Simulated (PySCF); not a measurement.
Point-charge models of `F[C@@H]1CC=C1[SiH2]S` against its computed dipole.

Coordinates (GFN2-xTB, Å) and charges (e) from the PBE0/pcSseg-1 density (PySCF):

```tsv
atom	x	y	z	Mulliken	IAO	Hirshfeld	ESP-fitted
F1	-1.903	1.139	0.989	-0.3278	-0.3206	-0.1239	-0.2468
C2	-1.449	0.418	-0.086	+0.2071	+0.1887	+0.0608	+0.3115
C3	-1.674	-1.110	-0.001	-0.1407	-0.2866	-0.0791	-0.2660
C4	-0.179	-1.207	-0.093	-0.1299	-0.1015	-0.0180	+0.0472
C5	0.035	0.116	-0.101	-0.3696	-0.3227	-0.1171	-0.3168
Si6	1.499	1.275	-0.105	+0.6510	+0.6970	+0.3179	+0.3532
S7	3.288	0.083	-0.235	-0.3965	-0.3253	-0.1504	-0.4063
H8	-1.841	0.908	-0.982	+0.1097	+0.1372	+0.0433	+0.0485
H9	-2.091	-1.424	0.954	+0.1491	+0.1584	+0.0485	+0.1286
H10	-2.248	-1.553	-0.814	+0.1382	+0.1439	+0.0458	+0.0901
H11	0.471	-2.061	-0.150	+0.0761	+0.1548	+0.0550	+0.0871
H12	1.545	2.049	1.131	-0.0527	-0.1165	-0.0714	-0.0527
H13	1.531	2.088	-1.312	-0.0634	-0.1074	-0.0666	-0.0032
H14	3.015	-0.721	0.781	+0.1496	+0.1006	+0.0553	+0.2256
```

Task: Compute μ = Σ q r for each scheme (1 e·Å = 4.803 D) and compare with the dipole of the full density.

Result: The full density gives (-1.31, -1.36, -0.39) D, 1.93 D in size; dipole vectors point from the negative to the positive end.

```csv
scheme,μx,μy,μz,size (D),share of the full size (%),angle to the full dipole (°)
Mulliken,-1.32,-0.25,-1.04,1.70,88,41
IAO,-0.37,-0.96,-1.56,1.87,97,48
Hirshfeld,-0.20,-0.80,-0.50,0.96,50,34
ESP-fitted,-1.38,-1.29,-0.36,1.93,100,3
```

Task: Which set comes closest?

Result: Length of the difference vector: ESP-fitted 0.10 D, Hirshfeld 1.25 D, Mulliken 1.29 D, IAO 1.55 D. Closest: ESP-fitted. ESP charges are fitted to the potential around the molecule, whose slowest-falling term is the dipole's. The schemes that divide the density aren't constrained to reproduce the dipole.

Task: What is left for the Hirshfeld atoms' own dipoles?

Result: The shares of the density sum to the whole, so what Σ q r misses lies in dipoles about the nuclei. The atomic dipoles sum to (-1.31, -1.36, -0.39) − (-0.20, -0.80, -0.50) = (-1.11, -0.56, 0.11) D, 1.25 D in size.

Task: With the origin at the mean of the coordinates, (0.000, 0.000, -0.002) Å, which are the largest single terms, by size, of the ESP-fitted dipole along the direction of the full one?

Result: S7 +4.39, Si6 -3.22, C3 -2.45, H14 -1.85, H9 +1.38 D; all 14 atoms together +1.92 D. The single terms depend on the origin, their sum doesn't.

Task: Give the size of the full dipole in other units.

Result: 1.93 D = 0.760 au = 0.402 e·Å = 6.44 × 10⁻³⁰ C·m.

Isolated species at its GFN2-xTB geometry (one conformer only).

The values belong to the conformer `[F:1][C@@H:2]1[CH2:3][CH:4]=[C:5]1[SiH2:6][SH:7]`: C4–C5–Si6–S7 4°, H–S7–Si6–C5 -52°.

Cost: the PBE0/pcSseg-1 NMR shielding run behind this (14 atoms in its input) took 40 s of wall time on one thread of Arm Neoverse N1, with a peak memory of 0.75 GiB. The host was shared with other jobs, which can slow a run.
